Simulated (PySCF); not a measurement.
Work out the structure from these simulated measurements.

Formula: C2H6O2Si.

* Triplet: lowest triplet excitation (Tamm–Dancoff): 2.48 eV [TDA PBE0/def2-SVPD]
* Valence photoelectron: vertical ionisation energy: 9.53 eV [ΔSCF PBE0/def2-SVPD]
* Dipole: 3.06 D [PBE0/def2-SVPD]
* 13C NMR: chemical shifts (computed TMS as zero) by class: 246.1 (1 C), 54.0 (1 C) ppm [GIAO PBE0/pcSseg-1]
* Polarisability: 59.5 au [PBE0/def2-SVPD]
* NMR, other nuclei: isotropic shieldings of nuclei other than C and H, by class: -624 (1 O), 337 (1 O), 398 (1 Si) ppm [GIAO PBE0/pcSseg-1]
* UV, strongest line: among the 10 lowest singlet transitions: S8 at 7.45 eV (166 nm, f = 0.155) [TDDFT PBE0/def2-SVPD]
* 1H NMR: chemical shifts (computed TMS as zero) by class: 11.97 (1 H), 4.49 (2 H), 3.74 (3 H) ppm [GIAO PBE0/pcSseg-1]
* Rotational structure: rotational constants A, B, C: 17.219, 1.754, 1.640 GHz [PBE0-D3(BJ)/def2-SVP]

Electronic properties: PySCF, gas phase, density fitting. Levels stand in brackets. Isolated species at its PBE0-D3(BJ)/def2-SVP geometry (one conformer only). NMR values are class means; diastereotopic atoms form classes of their own.

Question: Give a SMILES that accounts for the data.

Answer: Numbering: `[CH3:1][O:2][SiH2:3][CH:4]=[O:5]`. Its formula, C2H6O2Si, gives 1 degree of unsaturation: 0 rings and 1 π bond in the structure found. 2 carbons fall into 2 classes; from least to most shielded: carbonyl carbon [C4] (246.1 ppm), methoxy carbon [C1] (54.0 ppm). Hydrogen classes from least to most shielded: 1 H on a carbonyl carbon, C4 (11.97 ppm), 2 H on an oxygen-bound silicon, Si3 (4.49 ppm), 3 H on a methoxy carbon, C1 (3.74 ppm). The other shieldings belong to: -624 ppm, carbonyl oxygen [O5]; 337 ppm, silyl ether oxygen [O2]; 398 ppm, oxygen-bound silicon [Si3]. The first electron is taken from the HOMO, whose largest Löwdin shares are 0.51 on the carbonyl oxygen, 0.22 on the carbonyl carbon, 0.11 on the oxygen-bound silicon and 0.10 on the formyl hydrogen. By its constants the optimised geometry is an asymmetric top. Structure: `CO[SiH2]C=O`. Computed isomers that give other values at the same levels: `C=CO[SiH2]O` (13C chemical shifts (computed TMS as zero) by class: 158.0 (1 C), 100.2 (1 C) ppm); `C1CO[SiH2]O1` (rotational constant A: 6.659 GHz; this holds for the one conformer computed); `COC(=O)[SiH3]` (vertical ionisation energy: 10.05 eV). The assignments are read from this structure; whether some other isomer fits the data as well wasn't checked.

Shape of the structure used: `[CH3:1][O:2][SiH2:3][CH:4]=[O:5]`: C1–O2–Si3–C4 178°, O2–Si3–C4–O5 -178°.

Wall time of the runs with 11 atoms in the input: PBE0/pcSseg-1 NMR shielding (2 runs), 7.4 to 11 s each; PBE0-D3(BJ)/def2-SVP geometry optimisation (2 runs), 26 to 30 s each; TDDFT PBE0/def2-SVPD (2 runs), 57 to 59 s each. They ran on one thread of Arm Neoverse V2 (where recorded). The times give a sense of scale, and aren't a controlled comparison. Some hosts were shared, so the times are rough.
